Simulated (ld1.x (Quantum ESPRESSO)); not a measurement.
Pseudopotential generation for Zn: TM, PW91, scalar-relativistic.

The input file (ld1.x (Quantum ESPRESSO) 7.5):

```
&input
   title='Zn', zed=30., rel=1, dft='PW91', iswitch=3,
   config='[Ar] 3d10 4s0.5 4p0',
   nld=3, rlderiv=2.15, eminld=-9.0, emaxld=5.0, deld=0.04
 /
 &inputp
   pseudotype=2, tm=.true., lloc=0,
   nlcc=.true., rcore=0.45,
   file_pseudopw='Zn.UPF', file_wfcaegen='ae.wfc', file_wfcncgen='nc.wfc', file_beta='beta', file_chi='chi'
 /
3
3P  2  1   6.00   0.00  0.60  0.60  0.0
3D  3  2  10.00   0.00  0.65  0.65  0.0
4S  1  0   0.50   0.00  1.95  1.95  0.0
 &test
   configts(1)='3p6 3d10 4s0.5 4p0'
 /
```

Command:

```bash
ld1.x < Zn.in > Zn.out
```

Output (shortened: banner, matrices, multipoles, cross overlaps and the repeated all-electron block are left out):

```
Program LD1 v.7.5
     --------------------------- All-electron run ----------------------------

     Zn
     scalar relativistic calculation

     atomic number is 30.00
     dft =PW91   lsd =0 sic =0 latt =0  beta=0.20 tr2=1.0E-14
     Exchange-correlation= PW91
                           (   1   4   2   2   0   0   0)
     mesh =1201 r(mesh) =  99.36527 a.u. xmin = -7.00 dx = 0.01250
     1 Ry =  13.60569312 eV, c = 137.03599908

     n l     nl                  e(Ry)          e(Ha)          e(eV)
     1 0     1S 1( 2.00)      -701.3888      -350.6944     -9542.8811
     2 0     2S 1( 2.00)       -86.2468       -43.1234     -1173.4471
     2 1     2P 1( 6.00)       -74.9223       -37.4612     -1019.3704
     3 0     3S 1( 2.00)       -10.6102        -5.3051      -144.3597
     3 1     3P 1( 6.00)        -7.2473        -3.6237       -98.6048
     3 2     3D 1(10.00)        -1.8560        -0.9280       -25.2519
     4 0     4S 1( 0.50)        -1.3572        -0.6786       -18.4656
     4 1     4P 1( 0.00)        -0.8592        -0.4296       -11.6902

     final scf error:  4.4E-15 reached in  28 iterations

     Etot =   -3591.570641 Ry,   -1795.785320 Ha,  -48865.807965 eV

     Ekin =    3648.732028 Ry,    1824.366014 Ha,   49643.528265 eV
     Encl =   -8622.695402 Ry,   -4311.347701 Ha, -117317.747530 eV
     Eh   =    1525.649501 Ry,     762.824750 Ha,   20757.518917 eV
     Exc  =    -143.256768 Ry,     -71.628384 Ha,   -1949.107617 eV

     normalization and overlap integrals

     s(1S/1S) =  1.000000  <r> =   0.0503  <r2> =    0.0034  r(max) =   0.0329
     s(2S/2S) =  1.000000  <r> =   0.2262  <r2> =    0.0604  r(max) =   0.1894
     s(2P/2P) =  1.000000  <r> =   0.1982  <r2> =    0.0482  r(max) =   0.1513
     s(3S/3S) =  1.000000  <r> =   0.6815  <r2> =    0.5370  r(max) =   0.5908
     s(3P/3P) =  1.000000  <r> =   0.7138  <r2> =    0.6022  r(max) =   0.5908
     s(3D/3D) =  1.000000  <r> =   0.8882  <r2> =    1.0469  r(max) =   0.5691
     s(4S/4S) =  1.000000  <r> =   2.3076  <r2> =    6.1065  r(max) =   1.9373
     s(4P/4P) =  1.000000  <r> =   2.9178  <r2> =    9.8049  r(max) =   2.3960

     ------------------------ End of All-electron run ------------------------

     --------------------- Generating NC pseudopotential ---------------------

      Generating local pot.: lloc=0, matching radius rcloc =   1.9500

      Computing core charge for nlcc:

       r > 0.45 : true rho core
       r < 0.45 : rho core = a sin(br)/r    a=  14.31  b=   5.14

      Integrated core pseudo-charge :   3.09

      Wfc   3P  rcut= 0.606  Using Troullier-Martins method

      Wfc   3D  rcut= 0.653  Using Troullier-Martins method

     ------------------- End of pseudopotential generation -------------------

     Computing logarithmic derivative in   2.15453
     Computing logarithmic derivative in   2.15453
     Computing the partial wave expansion
       no projector for channel:   0
     R is outside the sphere for l=    1 j= 0.00
     R is outside the sphere for l=    2 j= 0.00

     ---------------------- Testing the pseudopotential ----------------------

     Zn
     scalar relativistic calculation

     atomic number is 30.00   valence charge is 18.00
     dft =PW91   lsd =0 sic =0 latt =0  beta=0.20 tr2=1.0E-14
     mesh =1201 r(mesh) =  99.36527 xmin = -7.00 dx = 0.01250

     n l     nl             e AE (Ry)        e PS (Ry)    De AE-PS (Ry)
     2 1     3P   1( 6.00)       -7.24732       -7.24755        0.00023
     3 2     3D   1(10.00)       -1.85598       -1.85576       -0.00022
     1 0     4S   1( 0.50)       -1.35720       -1.35720        0.00000
     3 1     4P   1( 0.00)       -0.85921       -0.75583       -0.10338  !

     eps = 8.5E-15  iter = 12

     Etot =   -3591.570641 Ry,   -1795.785320 Ha,  -48865.807965 eV
     Etotps =  -356.304848 Ry,    -178.152424 Ha,   -4847.774422 eV

     Ekin =     281.411532 Ry,     140.705766 Ha,    3828.798940 eV
     Encl =    -521.698878 Ry,    -260.849439 Ha,   -7098.074835 eV
     Ehrt =     296.060763 Ry,     148.030381 Ha,    4028.111883 eV
     Ecxc =     -45.616996 Ry,     -22.808498 Ha,    -620.650851 eV
     (Ecc =      -5.730562 Ry,      -2.865281 Ha,     -77.968273 eV)
     Epseu=    -366.461268 Ry,    -183.230634 Ha,   -4985.959560 eV

     ---------------------- End of pseudopotential test ----------------------
```

Generation and configuration tests took about 1.1 s on one core of a shared server CPU.
